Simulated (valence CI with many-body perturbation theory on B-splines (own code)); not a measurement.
**Fm⁸⁶⁺: what the settings do**

Computed by valence CI with perturbative core correlation (CI+MBPT): four valence electrons over a frozen Dirac-Fock core [Ne], a basis of 6 s, 6 p, 5 d, 3 f, 1 g functions for each j, with the one-electron correlation potential Σ1 (screened to all orders), the two-electron term Σ2, the three-electron term Σ3, Breit, model QED; selected single and double excitations, second order for the rest, scaled by the run's own slope (own B-spline code, finite nucleus).

No measured spectrum was set against this ion. As an estimate, large intervals hold to a few tenths of a per cent, small ones and those within an open d or f shell to about a per cent.

The reference run has the lowest level (3s^2 3p1/2^2) J=0 and an ionisation energy of 14186.0 eV. Its largest variational space holds 9966 state functions.

Levels are named by their leading jj configuration (3d3/2^4 stands for four electrons in 3d with j = 3/2), which in mixed levels can hold well under half, so a name can repeat and another be missing.

Changed runs:
A. orbitals per symmetry with explicit Σ2 and valence Breit (the others get mean screening factors) 5 → 3
B. highest l with Σ1, explicit Σ2 and valence Breit (higher l get mean screening factors) 3 → 0; Breit term on → off; QED terms on → off
C. cutoff of virtual states (hartree) 20000 → 450000; scale of Σ2 1 → 1.2
D. cutoff of virtual states (hartree) 20000 → 1350 (bad on purpose)

Excitation energies of the reference run in cm⁻¹, and shifts in cm⁻¹:

```tsv
Level	Reference	A	B	C	D
(3s^2 3p1/2 3p3/2) J=1	12838100	-119	+143885	+672	-1719
(3s^2 3p1/2 3p3/2) J=2	12936600	-214	+155233	+617	-1727
(3s 3p1/2^2 3p3/2) J=2	15124300	-163	+142350	+493	-869
(3s 3p1/2^2 3p3/2) J=1	15381100	-91	+146935	+163	-1380
(3s^2 3p1/2 3d3/2) J=2	15441400	-218	+191625	+234	-2837
(3s^2 3p1/2 3d3/2) J=1	16070500	-137	+175030	-1179	-2299
(3s 3p1/2^2 3d3/2) J=1	17786900	-89	+165360	-71	-1966
(3s 3p1/2^2 3d3/2) J=2	17881400	-146	+174505	-129	-1981
(3s^2 3p1/2 3d5/2) J=2	18305600	-177	+226696	-267	-3390
(3s^2 3p1/2 3d5/2) J=3	18336600	-183	+243742	-96	-3401
(3s 3p1/2^2 3d5/2) J=3	20598000	-140	+226872	-449	-2486
(3s 3p1/2^2 3d5/2) J=2	20773700	-89	+219120	-487	-2497
Ionisation energy (eV)	14186.0	-0.023	+43.3	+0.11	-0.6
```

Timing: 5 timed runs behind this needed 6.1 to 11 s of wall time each (median 8.6 s), on one thread of Arm Neoverse V2. The hosts were shared with other jobs.
